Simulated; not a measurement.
Program: an electronic-structure code.

Input file:

```yaml
crystal:
  lattice:
    - [0.0, 5.43, 5.43]
    - [5.43, 0.0, 5.43]
    - [5.43, 5.43, 0.0]
  atoms:
    - { symbol: Si, position: [-0.00788369, -0.00870448, 0.02485419] }
    - { symbol: Si, position: [0.12278404, 0.12183206, 0.13497019] }
    - { symbol: Si, position: [0.00158651, 0.00061188, 0.50738522] }
    - { symbol: Si, position: [0.11633251, 0.11532682, 0.65247109] }
    - { symbol: Si, position: [0.01853578, 0.4931649, -0.00534849] }
    - { symbol: Si, position: [0.12275292, 0.61996297, 0.13497] }
    - { symbol: Si, position: [0.0015869, 0.48987645, 0.5073767] }
    - { symbol: Si, position: [0.1662498, 0.60646217, 0.62021538] }
    - { symbol: Si, position: [0.49405254, 0.01771743, -0.00541298] }
    - { symbol: Si, position: [0.6208017, 0.1218628, 0.13496619] }
    - { symbol: Si, position: [0.49087544, 0.00059884, 0.50738181] }
    - { symbol: Si, position: [0.60749424, 0.16532184, 0.62014973] }
    - { symbol: Si, position: [0.49406159, 0.49317645, -0.00540252] }
    - { symbol: Si, position: [0.65193476, 0.65115333, 0.04534376] }
    - { symbol: Si, position: [0.52479331, 0.52388631, 0.42693332] }
    - { symbol: Si, position: [0.60754193, 0.60647211, 0.62016177] }
    - { symbol: Si, position: [0.78893123, 0.78803285, 0.63454745] }
basis:
  ecutwfc: 420.0
kpoints:
  mp_grid: { grid: [2, 2, 2] }
hamiltonian:
  xc: pbesol
scf:
  occupations: { method: gaussian, width: 0.05 }
  lower_state_search: "off"
  max_iter: 82
neb:
  images: 0
  f_tol: 0.05
  max_iterations: 8
  order_check: false
  final_atoms:
    - { symbol: Si, position: [0.01844218, 0.01716527, -0.04031526] }
    - { symbol: Si, position: [0.13159962, 0.13069932, 0.1074286] }
    - { symbol: Si, position: [-0.02575394, -0.02707544, 0.47442901] }
    - { symbol: Si, position: [0.10118848, 0.10019026, 0.60138166] }
    - { symbol: Si, position: [0.00505346, 0.50201075, 0.00359266] }
    - { symbol: Si, position: [0.13500892, 0.62329024, 0.1249168] }
    - { symbol: Si, position: [0.01856646, 0.45846007, 0.51878943] }
    - { symbol: Si, position: [0.13205038, 0.60600531, 0.63224625] }
    - { symbol: Si, position: [0.50293457, 0.00413118, 0.00313404] }
    - { symbol: Si, position: [0.62449474, 0.13353586, 0.12471019] }
    - { symbol: Si, position: [0.45948985, 0.01716304, 0.51865741] }
    - { symbol: Si, position: [0.60724741, 0.13070325, 0.63179592] }
    - { symbol: Si, position: [0.509753, 0.50828342, 0.00996377] }
    - { symbol: Si, position: [0.63377277, 0.63288413, 0.13394663] }
    - { symbol: Si, position: [0.50339799, 0.50201881, 0.50522875] }
    - { symbol: Si, position: [0.62469757, 0.6232905, 0.63521939] }
    - { symbol: Si, position: [0.83716881, 0.83602413, 0.33736711] }
```

Run as:

```bash
$ dft run input.yaml --threads 1 --pin off --max-ram 3072MiB --backend cpu --events-out ev --progress --plain --runs-dir out
```

**Question.** What does the program answer?

**Answer.** The input was rejected before any iteration.

```
Error: invalid value for `neb.images`: must be ≥ 1; got 0
```

The PBEsol path search behind this (17 atoms in its input) lasted 0.04 s of wall time on one thread of AMD EPYC 7B13 (Zen 3). The host was shared, and the program was a development build.
